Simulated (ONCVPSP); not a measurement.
**Hardness and transferability of assorted potentials**

Generated with ld1.x 7.5 (TM, RRKJ, ultrasoft, PAW), atompaw 4.2 or ONCVPSP 4.0.1. The cutoff is in Ry: for ld1.x and atompaw files where the sum of valence levels is converged to 10 mRy in a Bessel basis, for ONCV files where the hardest occupied wave has 1 mHa per electron of residual kinetic energy. The error is the largest all-electron minus pseudo excitation energy over each file’s own test configurations (ionisations up to +4, promotions, holes and added fractions of an electron), all of which were solved. The labels leave out finer settings (local radius, basis sizes, second energies), which also bear on the numbers. Spin-polarised tests are not counted. The rows are a selection from randomly drawn settings: files with unsolved tests, undetermined cutoffs or missed reference levels are left out.

A true bound ghost makes a file unfit for plane-wave use even where its test errors are small: the radial tests pick states by their node count and pass the ghost by.

```tsv
element	potential	cutoff (Ry)	largest error (meV)	bound ghosts
Cr	ONCV, PBEsol, scalar-relativistic, rc 1.15/1.30/1.45 (spd), local smoothed, core correction yes, reference 3s2 3p6 3d4, qcut 13.1/11.7/8.8, projectors 2/2/2	104	+54	none
Zr	ONCV, PBE, scalar-relativistic, rc 3.15/3.20/2.10 (spd), local smoothed, core correction no, reference 4d2 5s2, qcut 1.9/2.8/4.5, projectors 2/2/2	34	+340	s
Mo	ONCV, PBE, scalar-relativistic, rc 1.65/1.55/2.05 (spd), local smoothed, core correction yes, reference 4s2 4p6 4d5, qcut 9.3/7.6/8.5, projectors 2/2/1	52	-66	none
Tc	ONCV, PBE, scalar-relativistic, rc 1.70/1.60/2.20 (spd), local smoothed, core correction yes, reference 4s2 4p6 4d5 5s1, qcut 9.3/6.7/6.6, projectors 2/2/2	45	-82	none
Gd	ONCV, PBE, non-relativistic, rc 3.90/1.80/2.15/1.25 (spdf), local f, core correction yes, reference 4f7 5p6 5d1 6s1.75, qcut 1.9/5.3/3.8/14.8, projectors 3/3/2/0	188	+10	s, p
Lu	ONCV, LDA (Perdew-Zunger), scalar-relativistic, rc 2.25/2.70/2.35 (spd), local smoothed, core correction yes, reference 5s2 5p6 5d1 6s1.5 6p0.5, qcut 4.4/5.4/4.2, projectors 2/2/2	19	+6.6	none
Ir	ONCV, PBE, fully relativistic, rc 1.55/1.30/2.35/2.20 (spdf), local smoothed, core correction yes, reference 5s2 5p6 5d7 6s2, qcut 6.5/5.4/6.4/5.6, projectors 2/2/2/2	157	-100	none
Am	ONCV, LDA (Perdew-Wang 92), scalar-relativistic, rc 2.50/3.15/3.15 (spd), local smoothed, core correction no, reference 6s2 6p6 6d1 7s1.5 7p0.5, qcut 3.7/3.9/4.6, projectors 2/2/2	11	-1.8	none
```

Q: Fill in the row for Fr: ONCV, PBE, scalar-relativistic, rc 3.10/3.90/3.10 (spd), local d, core correction yes, reference 6s2 6p6 7s0.75 7p0.25, qcut 3.8/4/3.5, projectors 3/3/0.

A: cutoff 8 Ry, largest error -223 meV, bound ghosts: none.

Time and hardware: 9 timed runs behind this needed 3.6 to 9.1 s of wall time each (median 5.3 s), on one thread (processor not recorded).
